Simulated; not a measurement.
The numbers below are computed, except where a source is named.
Species: Rh III. Configuration: [Ar] 3d10 4s2 4p5 4d7 5s1 (not the ground configuration).

Code: a radial shooting solver on a logarithmic mesh with Libxc functionals. Model: scalar-relativistic Kohn-Sham, exchange-only B88, spin-polarised, spherical densities, finite nucleus; open shells are filled with parallel spins first (spin-orbit coupling, left out, can overturn this in heavy ions); Fermi nuclear charge, rms radius 4.4945 fm.

Energy parts (Ry):
| part | energy |
|---|---|
| total | -9559.27591 |
| kinetic | 9904.20946 |
| electron-nucleus | -22995.64646 |
| Hartree | 3804.22357 |
| exchange | -272.06249 |

Orbitals (lengths in bohr, moments of r in powers of bohr):
orbital  occ.  eigenvalue (Ry)     <r^2>      <r^4>      <r>
1s up       1        -1695.673  0.001438  5.365e-06  0.03263
1s down     1        -1695.655  0.001438  5.365e-06  0.03263
2s up       1        -247.5917   0.02374  0.0009691   0.1419
2s down     1        -247.5403   0.02374  0.0009688   0.1419
2p up       3        -222.1406   0.01869  0.0006940   0.1237
2p down     3        -222.0933   0.01868  0.0006937   0.1237
3s up       1        -45.89071    0.1748    0.04700   0.3908
3s down     1        -45.84774    0.1746    0.04686   0.3906
3p up       3        -37.52567    0.1773    0.05083   0.3905
3p down     3        -37.47729    0.1771    0.05060   0.3904
3d up       5        -24.14172    0.1640    0.05101   0.3704
3d down     5        -24.07974    0.1636    0.05059   0.3701
4s up       1         -8.08580     1.065      1.697   0.9703
4s down     1         -7.78950     1.062      1.693   0.9686
4p up       3         -5.69223     1.286      2.579    1.061
4p down     2         -5.39124     1.287      2.595    1.061
4d up       5         -2.26003     2.240      9.135    1.375
4d down     2         -1.97002     2.313      10.00    1.393
5s up       1         -1.60468     7.329      79.58    2.554
5s down     0         -1.40538     7.880      93.93    2.643
5p up       0         -1.13051     10.49      165.6    3.050
5p down     0         -0.96703     11.87      217.2    3.237

The highest occupied level is 5s up at -21.833 eV. The electron density at the nucleus is 1.239e+05 e/bohr^3 (large components only).

The calculation behind this needed 0.31 s (wall time) on one thread (processor not recorded).
